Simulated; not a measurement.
Rf, configuration [Rn] 5f14 6d2 7s2.

Method: Dirac Kohn-Sham, PW91, spin-unpolarised, spherical densities, point nucleus; open shells fill j = l - 1/2 first; computed with a radial shooting solver on a logarithmic mesh with Libxc functionals.

Energy parts (eV):
| part | energy |
|---|---|
| total | -1055305.90 |
| kinetic | 1416258.85 |
| electron-nucleus | -2840280.33 |
| Hartree | 385307.12 |
| exchange-correlation | -16591.55 |

Orbitals (lengths in bohr, moments of r in powers of bohr; <r^-3> diverges for s and p1/2; r(max) is where P^2 peaks; r(90%) holds 90 % of the orbital's charge):
1s1/2: occ. 2; eigenvalue (eV) -157794.6; r(90%) 0.0211; <r^4> 9.752e-08; r(max) 0.006307; small-component weight 1.72e-01
2s1/2: occ. 2; eigenvalue (eV) -30955.58; r(90%) 0.0738; <r^4> 0.00001234; r(max) 0.03963; small-component weight 4.17e-02
2p1/2: occ. 2; eigenvalue (eV) -29933.48; r(90%) 0.0632; <r^4> 6.777e-06; r(max) 0.02710; small-component weight 4.18e-02
2p3/2: occ. 4; eigenvalue (eV) -22721.44; r(90%) 0.0792; <r^-3> 55700; <r^4> 0.00001646; r(max) 0.03777; small-component weight 3.32e-02
3s1/2: occ. 2; eigenvalue (eV) -8105.137; r(90%) 0.180; <r^4> 0.0004408; r(max) 0.1130; small-component weight 1.45e-02
3p1/2: occ. 2; eigenvalue (eV) -7646.754; r(90%) 0.172; <r^4> 0.0003657; r(max) 0.1038; small-component weight 1.45e-02
3p3/2: occ. 4; eigenvalue (eV) -5932.068; r(90%) 0.202; <r^-3> 14600; <r^4> 0.0006948; r(max) 0.1247; small-component weight 1.19e-02
3d3/2: occ. 4; eigenvalue (eV) -5255.124; r(90%) 0.179; <r^-3> 2631; <r^4> 0.0004256; r(max) 0.09487; small-component weight 1.18e-02
3d5/2: occ. 6; eigenvalue (eV) -4937.700; r(90%) 0.187; <r^-3> 1864; <r^4> 0.0005052; r(max) 0.1002; small-component weight 1.12e-02
4s1/2: occ. 2; eigenvalue (eV) -2207.711; r(90%) 0.374; <r^4> 0.008467; r(max) 0.2504; small-component weight 5.51e-03
4p1/2: occ. 2; eigenvalue (eV) -1995.271; r(90%) 0.374; <r^4> 0.008379; r(max) 0.2456; small-component weight 5.40e-03
4p3/2: occ. 4; eigenvalue (eV) -1521.621; r(90%) 0.429; <r^-3> 4121; <r^4> 0.01469; r(max) 0.2846; small-component weight 4.42e-03
4d3/2: occ. 4; eigenvalue (eV) -1200.128; r(90%) 0.429; <r^-3> 715.4; <r^4> 0.01439; r(max) 0.2708; small-component weight 4.20e-03
4d5/2: occ. 6; eigenvalue (eV) -1118.471; r(90%) 0.444; <r^-3> 490.5; <r^4> 0.01660; r(max) 0.2813; small-component weight 3.98e-03
4f5/2: occ. 6; eigenvalue (eV) -694.9348; r(90%) 0.433; <r^-3> 129.6; <r^4> 0.01470; r(max) 0.2329; small-component weight 3.63e-03
4f7/2: occ. 8; eigenvalue (eV) -671.7342; r(90%) 0.440; <r^-3> 119.0; <r^4> 0.01572; r(max) 0.2374; small-component weight 3.54e-03
5s1/2: occ. 2; eigenvalue (eV) -522.2925; r(90%) 0.740; <r^4> 0.1325; r(max) 0.5054; small-component weight 1.97e-03
5p1/2: occ. 2; eigenvalue (eV) -433.0179; r(90%) 0.765; <r^4> 0.1510; r(max) 0.5144; small-component weight 1.86e-03
5p3/2: occ. 4; eigenvalue (eV) -306.0387; r(90%) 0.884; <r^-3> 1096; <r^4> 0.2687; r(max) 0.5905; small-component weight 1.47e-03
5d3/2: occ. 4; eigenvalue (eV) -178.8971; r(90%) 0.975; <r^-3> 165.8; <r^4> 0.3953; r(max) 0.6197; small-component weight 1.24e-03
5d5/2: occ. 6; eigenvalue (eV) -160.4203; r(90%) 1.02; <r^-3> 111.1; <r^4> 0.4657; r(max) 0.6428; small-component weight 1.16e-03
5f5/2: occ. 6; eigenvalue (eV) -18.1875; r(90%) 1.46; <r^-3> 17.49; <r^4> 2.221; r(max) 0.7353; small-component weight 6.91e-04
5f7/2: occ. 8; eigenvalue (eV) -15.2087; r(90%) 1.52; <r^-3> 15.53; <r^4> 2.635; r(max) 0.7511; small-component weight 6.55e-04
6s1/2: occ. 2; eigenvalue (eV) -76.4915; r(90%) 1.62; <r^4> 3.063; r(max) 1.047; small-component weight 4.94e-04
6p1/2: occ. 2; eigenvalue (eV) -48.9402; r(90%) 1.82; <r^4> 4.806; r(max) 1.126; small-component weight 4.01e-04
6p3/2: occ. 4; eigenvalue (eV) -28.5346; r(90%) 2.25; <r^-3> 159.8; <r^4> 11.21; r(max) 1.346; small-component weight 2.65e-04
6d3/2: occ. 2; eigenvalue (eV) -2.4421; r(90%) 4.44; <r^-3> 8.298; <r^4> 191.1; r(max) 1.883; small-component weight 8.65e-05
6d5/2: occ. 0; eigenvalue (eV) -1.6079; r(90%) 5.16; <r^-3> 4.582; <r^4> 349.9; r(max) 2.053; small-component weight 6.75e-05
7s1/2: occ. 2; eigenvalue (eV) -5.7103; r(90%) 4.88; <r^4> 247.3; r(max) 2.774; small-component weight 5.28e-05

The highest occupied level is 6d3/2 at -2.442 eV. The density falls to 0.001 e/bohr^3 at r = 4.94 bohr.

The run behind this took 0.49 s of wall time on one thread (processor not recorded).
